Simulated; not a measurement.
Consider the redistribution: `Cl[SiH2][SiH]1CC1` + `BC([SiH3])Cl` → `Cl[SiH]1CC1` + `BC([SiH3])[SiH2]Cl`.

Computed with an electronic-structure code on PBE0-D4/def2-TZVP structures; ΔE is electronic, products minus reactants. CCSD(T)/CBS is the MP2 limit (def2-TZVPP, def2-QZVPP) plus CCSD(T) − MP2 in def2-TZVPP, frozen cores. Functionals use def2-TZVPP. Each species was taken in one conformer, which may not be the lowest.

| level | ΔE (kcal/mol) |
| --- | --- |
| r2SCAN-D4 | -42.7 |
| MP2/def2-TZVPP | -45.8 |

Q: What does CCSD(T)/CBS give? (Estimate.)

A: Computed: -43.5 kcal/mol. The listed levels differ from it by 0.8, -2.3 kcal/mol.

Largest T1 diagnostic among the species: 0.011.

From PBE to PBE0 (25 % exact exchange), in def2-TZVPP and without D4, ΔE moves by −2.8 kcal/mol.

CCSD(T)/CBS has its own doubt, a few kJ/mol and more with outer-core shells, so smaller differences from it don't rank the levels.

Wall times of runs on species here: PBE0-D4/def2-TZVP vibrational analysis (2 runs), 2.7 to 4.4 min each. They ran on 2 threads of Arm Neoverse V1 or Intel Xeon Platinum 8259CL. Shared hosts; development build.
